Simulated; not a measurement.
Steps of a relaxation of `C[Se]B(F)F` with RKS PBE-D4/def2-SVP.

```sh
$ dft run in.yaml --threads 4 --pin off --events-out ev --progress --plain --max-ram 10444MiB
```

```yaml
crystal:
  periodic: [false, false, false]
  atoms:
    - {symbol: C, position_ang: [-0.882500, -0.289100, 0.847400]}
    - {symbol: Se, position_ang: [-0.929000, 0.601100, -0.917800]}
    - {symbol: B, position_ang: [1.028900, 0.338900, -1.129100]}
    - {symbol: F, position_ang: [1.645300, -0.864200, -1.715900]}
    - {symbol: F, position_ang: [1.978800, 1.339300, -0.653600]}
    - {symbol: H, position_ang: [-1.966300, -0.232400, 1.232700]}
    - {symbol: H, position_ang: [-0.250300, 0.323100, 1.536000]}
    - {symbol: H, position_ang: [-0.532700, -1.273700, 0.744400]}
basis:
  gaussian: {orbitals: def2-SVP}
hamiltonian: {xc: pbe, dispersion: d4}
relax: {f_tol: 0.03, max_steps: 200}
```

Positions (Å) and forces (eV/Å) along the path, 16 of 17 steps:

```xyz
8
step=1 energy=-72517.4398 eV
C    -0.882   -0.289    0.847   -1.624    2.502    0.983
Se   -0.929    0.601   -0.918    0.407   -0.063   -0.333
B     1.029    0.339   -1.129    3.680   -0.484   -0.284
F     1.645   -0.864   -1.716   -1.673    3.497    1.703
F     1.979    1.339   -0.654   -2.406   -2.849   -1.373
H    -1.966   -0.232    1.233    1.240   -0.275   -0.457
H    -0.250    0.323    1.536   -0.167   -0.340   -0.170
H    -0.533   -1.274    0.744    0.543   -1.987   -0.069
8
step=2 energy=-72518.0362 eV
C    -0.886   -0.276    0.854   -0.481    0.647    0.264
Se   -0.897    0.600   -0.933   -0.073    0.040    0.040
B     1.046    0.363   -1.140    2.570   -0.533   -0.111
F     1.619   -0.796   -1.657   -0.993    1.840    0.788
F     1.979    1.303   -0.729   -1.483   -1.340   -0.657
H    -1.946   -0.229    1.205    0.333   -0.092   -0.160
H    -0.263    0.292    1.574   -0.006   -0.080   -0.148
H    -0.561   -1.313    0.770    0.133   -0.482   -0.017
8
step=3 energy=-72517.8294 eV rejected
C    -0.924   -0.282    0.884   -0.109   -0.170   -0.062
Se   -0.832    0.563   -0.913    0.154   -0.363    0.647
B     1.125    0.281   -0.985    0.834    0.982   -2.810
F     1.657   -0.664   -1.787   -0.383   -0.438    0.963
F     1.975    1.316   -0.875   -0.260   -0.202    1.015
H    -1.978   -0.193    1.183   -0.157   -0.033    0.189
H    -0.287    0.278    1.591   -0.033   -0.035    0.074
H    -0.642   -1.358    0.845   -0.047    0.258   -0.017
8
step=4 energy=-72518.1719 eV
C    -0.891   -0.271    0.851    0.153   -0.047   -0.066
Se   -0.886    0.593   -0.948   -0.310    0.032    0.127
B     1.061    0.365   -1.140    0.638   -0.201    0.125
F     1.614   -0.744   -1.622   -0.209   -0.231   -0.165
F     1.951    1.267   -0.738   -0.145    0.348    0.059
H    -1.932   -0.218    1.210   -0.129    0.032   -0.020
H    -0.240    0.284    1.552   -0.003   -0.019   -0.041
H    -0.585   -1.333    0.779    0.006    0.086   -0.019
8
step=5 energy=-72518.1970 eV
C    -0.890   -0.283    0.845   -0.070   -0.026    0.003
Se   -0.882    0.617   -0.921    0.019    0.085   -0.035
B     1.081    0.366   -1.120    0.067    0.064    0.015
F     1.601   -0.783   -1.543    0.006    0.034    0.063
F     1.941    1.334   -0.811   -0.043   -0.088   -0.103
H    -1.933   -0.204    1.206    0.055   -0.027    0.020
H    -0.215    0.241    1.547   -0.034   -0.015    0.021
H    -0.610   -1.346    0.744    0.001   -0.026    0.018
8
step=6 energy=-72518.2177 eV
C    -0.899   -0.301    0.843   -0.108   -0.127   -0.026
Se   -0.866    0.646   -0.897    0.232    0.114    0.021
B     1.105    0.384   -1.107   -0.233    0.230   -0.090
F     1.607   -0.805   -1.431    0.122    0.176    0.189
F     1.946    1.408   -0.942   -0.038   -0.359   -0.158
H    -1.936   -0.184    1.214    0.085   -0.033    0.029
H    -0.194    0.169    1.553   -0.059   -0.003    0.014
H    -0.669   -1.374    0.711   -0.001    0.002    0.021
8
step=7 energy=-72518.2659 eV
C    -0.908   -0.325    0.834   -0.007   -0.271   -0.066
Se   -0.847    0.702   -0.866    0.392    0.123    0.158
B     1.118    0.423   -1.103    0.033    0.048   -0.065
F     1.605   -0.826   -1.240    0.020    0.877    0.239
F     1.960    1.476   -1.124   -0.348   -0.900   -0.194
H    -1.932   -0.176    1.226    0.046   -0.014    0.015
H    -0.171    0.076    1.561   -0.130   -0.025   -0.100
H    -0.733   -1.407    0.656   -0.005    0.163    0.014
8
step=8 energy=-72518.3574 eV
C    -0.918   -0.346    0.827    0.012   -0.265   -0.103
Se   -0.819    0.761   -0.822    0.461    0.110    0.297
B     1.131    0.455   -1.070   -0.020    0.205   -0.425
F     1.608   -0.801   -1.073    0.114    0.674    0.249
F     1.967    1.486   -1.318   -0.424   -0.876    0.062
H    -1.933   -0.183    1.232   -0.012   -0.002    0.026
H    -0.166   -0.002    1.565   -0.136   -0.030   -0.102
H    -0.779   -1.426    0.603    0.006    0.185   -0.004
8
step=9 energy=-72518.4695 eV
C    -0.939   -0.368    0.849   -0.011   -0.128    0.001
Se   -0.733    0.829   -0.716    0.183    0.171    0.172
B     1.162    0.476   -1.107    0.047    0.127   -0.091
F     1.660   -0.763   -1.001    0.122    0.444    0.115
F     1.962    1.477   -1.518   -0.327   -0.667    0.029
H    -1.980   -0.201    1.191    0.081   -0.037    0.013
H    -0.235   -0.068    1.654   -0.132   -0.048   -0.174
H    -0.806   -1.439    0.593    0.037    0.139   -0.065
8
step=11 energy=-72518.5875 eV
C    -0.943   -0.370    0.843   -0.048   -0.005    0.060
Se   -0.670    0.954   -0.596    0.094    0.094    0.156
B     1.161    0.485   -1.072    0.184    0.353   -0.510
F     1.669   -0.728   -0.844    0.100    0.194    0.147
F     1.915    1.390   -1.733   -0.351   -0.588    0.312
H    -2.001   -0.264    1.155    0.092   -0.032   -0.018
H    -0.280   -0.121    1.696   -0.094   -0.072   -0.104
H    -0.759   -1.403    0.494    0.022    0.056   -0.043
8
step=12 energy=-72518.6196 eV
C    -0.936   -0.365    0.833   -0.024   -0.042    0.031
Se   -0.633    1.087   -0.478    0.382   -0.322   -0.144
B     1.131    0.472   -1.097    0.433    0.423    0.154
F     1.674   -0.684   -0.659   -0.262    0.599   -0.383
F     1.870    1.288   -1.889   -0.525   -0.777    0.423
H    -2.007   -0.326    1.117    0.098   -0.007   -0.054
H    -0.311   -0.174    1.728   -0.061   -0.089   -0.097
H    -0.696   -1.355    0.389   -0.039    0.215    0.070
8
step=13 energy=-72518.6614 eV
C    -0.947   -0.372    0.820   -0.093    0.093   -0.026
Se   -0.623    1.064   -0.493    0.006   -0.013    0.000
B     1.154    0.507   -1.055   -0.067   -0.195    0.193
F     1.733   -0.596   -0.561   -0.050    0.180   -0.097
F     1.818    1.229   -1.950    0.093    0.025   -0.086
H    -1.999   -0.271    1.155    0.120   -0.020   -0.033
H    -0.261   -0.262    1.671    0.058    0.089    0.188
H    -0.783   -1.355    0.357   -0.067   -0.159   -0.139
8
step=14 energy=-72518.6628 eV
C    -0.949   -0.377    0.814   -0.029    0.125   -0.035
Se   -0.632    1.052   -0.508   -0.008   -0.005   -0.004
B     1.156    0.511   -1.048   -0.061   -0.126    0.132
F     1.748   -0.572   -0.532   -0.019    0.098   -0.058
F     1.816    1.225   -1.955    0.073    0.029   -0.070
H    -1.985   -0.253    1.177    0.011   -0.007   -0.003
H    -0.239   -0.280    1.647    0.086    0.078    0.192
H    -0.822   -1.363    0.349   -0.052   -0.191   -0.153
8
step=15 energy=-72518.6635 eV
C    -0.950   -0.379    0.810   -0.011    0.132   -0.036
Se   -0.635    1.046   -0.515   -0.015   -0.002   -0.007
B     1.157    0.513   -1.045   -0.062   -0.083    0.100
F     1.757   -0.556   -0.514    0.000    0.048   -0.035
F     1.815    1.220   -1.959    0.065    0.033   -0.064
H    -1.977   -0.242    1.189   -0.031    0.002    0.009
H    -0.228   -0.291    1.634    0.098    0.070    0.185
H    -0.845   -1.367    0.344   -0.043   -0.199   -0.153
8
step=16 energy=-72518.6507 eV rejected
C    -0.958   -0.400    0.784   -0.120   -0.333    0.280
Se   -0.671    0.990   -0.584    0.051   -0.022   -0.019
B     1.169    0.533   -1.016    0.074   -0.046   -0.074
F     1.829   -0.440   -0.378   -0.075    0.100   -0.056
F     1.806    1.196   -1.983   -0.029   -0.030    0.097
H    -1.925   -0.150    1.292    0.396   -0.134   -0.209
H    -0.125   -0.376    1.530   -0.350   -0.058   -0.306
H    -1.031   -1.411    0.299    0.052    0.523    0.286
8
step=17 energy=-72518.6662 eV
C    -0.948   -0.383    0.812   -0.012    0.012   -0.003
Se   -0.635    1.042   -0.515    0.017   -0.011   -0.001
B     1.159    0.514   -1.044   -0.021    0.019   -0.005
F     1.770   -0.548   -0.515   -0.001   -0.014    0.014
F     1.812    1.222   -1.964    0.011    0.006   -0.011
H    -1.976   -0.236    1.189   -0.005   -0.005    0.008
H    -0.229   -0.293    1.645    0.008   -0.001    0.005
H    -0.863   -1.375    0.336    0.004   -0.007   -0.006
```

It took 20 s on 4 threads of an Arm Neoverse V1 on a shared host, with 0.15 GiB of host memory at the peak.
